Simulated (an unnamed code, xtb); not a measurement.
GFN-FF against CCSD(T) for [CH2(OH)]+, multiplicity 1. Each level is taken at its own relaxed geometries (xtb for GFN-FF, GFN1-xTB, GFN2-xTB; the unnamed code for the rest; where no basis is named, def2-TZVP; correlated levels with the program's default frozen cores; DFT functionals carry a dispersion term only where D3 is named; B3LYP without a tag has the VWN-RPA local term).

The structure compared is the lowest at CCSD(T) among those that both levels reach and that pass the checks made (modes over 15 cm⁻¹, clear bonding, no singlet with degenerate open orbitals and, where defined, T1 under 0.022 for singlets or 0.03 for open shells and <S²> within 0.1 of the pure value). Its geometry at GFN-FF:

```xyz
5

C     -0.1167    -0.0375    -0.3995
O      0.2822     0.5318     0.6751
H      0.3970    -0.0381     1.4640
H     -0.3364    -1.1107    -0.4896
H     -0.2261     0.6544    -1.2499
```
Charge +1, spin multiplicity 1.

```
quantity           GFN-FF  GFN1-xTB  GFN2-xTB  B3LYP/6-31G*  HF/6-31G*     HF  CAM-B3LYP     CCSD(T)
-----------------  ------  --------  --------  ------------  ---------  -----  ---------  ----------
mean C–H bond (Å)   1.100     1.097     1.099         1.093      1.078  1.080      1.091  (withheld)
mean O–C bond (Å)   1.280     1.226     1.222         1.252      1.232  1.226      1.239  (withheld)
mean O–H bond (Å)   0.980     0.990     0.993         0.989      0.965  0.960      0.983  (withheld)
```

Question: Estimate the withheld CCSD(T) values from the levels shown.

Answer: 
- mean C–H bond (Å), CCSD(T): 1.091
- mean O–C bond (Å), CCSD(T): 1.251
- mean O–H bond (Å), CCSD(T): 0.985

GFN-FF − CCSD(T): mean C–H bond (Å) +0.009; mean O–C bond (Å) +0.029; mean O–H bond (Å) -0.005.

The ab initio and DFT runs are restricted. Only some starts were tried; other isomers or loose complexes may lie lower. 

CCSD(T) is a level with limits of its own, so these are differences from it and not errors. Differences are taken before rounding.
GFN-FF builds its bonding topology from the geometry at which each relaxation starts.
Bonds are judged by distance (1.2 times the sum of covalent radii, 1.32 for bridging hydrogen, 1.5 where pieces are held stiffly; atoms across a flat four-ring of two O, N, S or halogen bridges, and doubly bridged s-block atoms, are not joined).
